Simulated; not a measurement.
Highest harmonic wavenumber: PBE against PBE0 for 6 species with O–H bonds (cm⁻¹; each level at its own relaxed geometries; where no basis is named, def2-SVP; DFT functionals carry a dispersion term only where D3 is named).

```csv
species,quantity,PBE
"Al2(mu-F)2(OH)4, singlet",highest mode,3839
"[Cl6HOSi2]+, singlet",highest mode,3554
"Al2(mu-OH)2F4, singlet",highest mode,3803
"[H7O7Si2]+, singlet",highest mode,3770
"[Al(OH2)6]3+, singlet",highest mode,3622
"disilicic acid, singlet",highest mode,3777
```

Task: In which direction, and by how much, should these PBE values differ from PBE0?

Result: Over these rows PBE lies above PBE0 in 0 and below it in 6. Mean signed difference -156.4 cm⁻¹ (median -160.5), mean absolute 156.4 cm⁻¹. Range: -174 (Al2(mu-F)2(OH)4, singlet) to -135 ([Al(OH2)6]3+, singlet); nearest: [Al(OH2)6]3+, singlet.

```
species                       quantity   PBE  PBE0  PBE − PBE0
------------------------  ------------  ----  ----  ----------
Al2(mu-F)2(OH)4, singlet  highest mode  3839  4013        -174
[Cl6HOSi2]+, singlet      highest mode  3554  3694        -139
Al2(mu-OH)2F4, singlet    highest mode  3803  3957        -154
[H7O7Si2]+, singlet       highest mode  3770  3937        -167
[Al(OH2)6]3+, singlet     highest mode  3622  3757        -135
disilicic acid, singlet   highest mode  3777  3946        -169
```

Modes are matched by rank, not by symmetry. PBE0 is itself an approximate functional, so these are differences between two approximations. How the rows were picked: each rests on the lowest structure that PBE0 found for a species, here main-group singlets alone with hydrogen on one element at most, and only if it has the bonds drawn (isomer and cluster sets apart). 6 such values of this class stand on points that pass the checks (modes over 15 cm⁻¹, clear bonding, no singlet with degenerate open orbitals and, where defined, T1 under 0.022 for singlets or 0.03 for open shells and <S²> within 0.1 of the pure value); species with a large T1 in CCSD(T) are not taken. For 6 of them PBE reaches like points (same bonds, angles within 12°, torsions within 30°, angle sums at three-coordinate atoms within 8°) that pass too. All of them are shown. Differences are taken before rounding.
